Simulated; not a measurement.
Species: C2H2N3, charge 0, doublet. C2H2N3 (SMILES N1=CN=C[N]1, doublet).
B3LYP-D3(BJ)/def2-TZVP minimum from the program:
```xyz
7

C      1.0926    -0.0044    -0.0122
N      0.4020     1.1297     0.0223
C     -0.8501     0.6861     0.0257
N     -0.9380    -0.7313    -0.0069
N      0.2654    -1.1591    -0.0304
H      2.1698    -0.0755    -0.0259
H     -1.7303     1.3107     0.0502
```
Charge 0, spin multiplicity 2.

Total energies in hartree. UHF or UKS for unpaired electrons; spin-orbit terms are left out. Correlated methods leave the cores frozen. No relativity. For partners of very few electrons the exact lower level stands in for a higher one. The UHF reference of C2H2N3 (C1=NC=N[N]1, doublet) is spin-contaminated (<S^2> up to 0.12 over the pure value in the sets run). The determinant of C2H2N3 (C1=NC=N[N]1, doublet) is a saddle point of the SCF energy; a lower one exists, which strains HF and MP2.

```csv
species,HF/cc-pVTZ,CCSD(T)/cc-pVTZ,HF/cc-pVQZ,CCSD(T)/cc-pVQZ,CCSD(T)/cc-pVDZ,CCSDT(Q)/cc-pVDZ
"1: C2H2N3 (SMILES C1=NC=N[N]1, doublet)",-240.24464,-241.17337,-240.26099,-241.24325,-240.94844,-240.95232
2: C (triplet),-37.69157,-37.78076,-37.69331,-37.78654,-37.76038,-37.76071
3: N (quartet),-54.40069,-54.51471,-54.40372,-54.52482,-54.47850,-54.47866
4: H (doublet),-0.49981,-0.49981,-0.49995,-0.49995,-0.49928,-0.49928
```

Task: Work out the atomisation energy (electronic, to ground-state atoms) in kcal/mol: take Hartree-Fock from cc-pVQZ, extrapolate the CCSD(T) correlation energy as X^-3 (X = 3, 4), and add CCSDT(Q) - CCSD(T) in cc-pVDZ. 1 hartree = 627.51 kcal/mol.

Result: 
Species 1: correlation (64·(-0.98226) - 27·(-0.92873))/37 = -1.02132; step -0.00388; E1 = -240.26099 + (-1.02132) + (-0.00388) = -241.28619
Species 2: correlation (64·(-0.09323) - 27·(-0.08919))/37 = -0.09618; step -0.00033; E2 = -37.69331 + (-0.09618) + (-0.00033) = -37.78982
Species 3: correlation (64·(-0.12110) - 27·(-0.11402))/37 = -0.12627; step -0.00016; E3 = -54.40372 + (-0.12627) + (-0.00016) = -54.53015
Species 4: correlation (64·(0.00000) - 27·(0.00000))/37 = 0.00000; step +0.00000; E4 = -0.49995 + (0.00000) + (+0.00000) = -0.49995
-1·E1 +2·E2 +3·E3 +2·E4 = 1.11620 hartree = 700.4 kcal/mol.
